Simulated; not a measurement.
The gradient vanishes at this geometry of GeCl3(CH3) (point group C3v).

```xyz
8

Ge     0.0000     0.7861    -0.1701
Cl     1.7209     1.3467    -1.3080
Cl     0.0000     1.9775     1.6049
Cl    -1.7209     1.3467    -1.3080
C      0.0000    -1.1040     0.2390
H      0.0000    -1.2332     1.3207
H     -0.8919    -1.5599    -0.1892
H      0.8919    -1.5600    -0.1892
```
Charge 0, spin multiplicity 1.

**Question.** Is this stationary point a minimum or a saddle point for PBE0/def2-TZVP, restricted as run? Give the evidence from the Hessian.

**Answer.** First-order saddle, 124i cm⁻¹. Vibrational wavenumbers (cm⁻¹): 124i, 134, 134, 177, 180, 180, 406, 438, 438, 625, 823, 824 (the lowest ones). The lowest imaginary mode moves mainly H6, H7, H8. Stepping along it and relaxing lowers the energy by 0.92 kcal/mol: the bonds are kept, in a shape that is tetrahedral (that point against this one: another conformation, Cl–Ge–C–H torsions 60° against 0/120°), and the point group is then C3v (minimum).
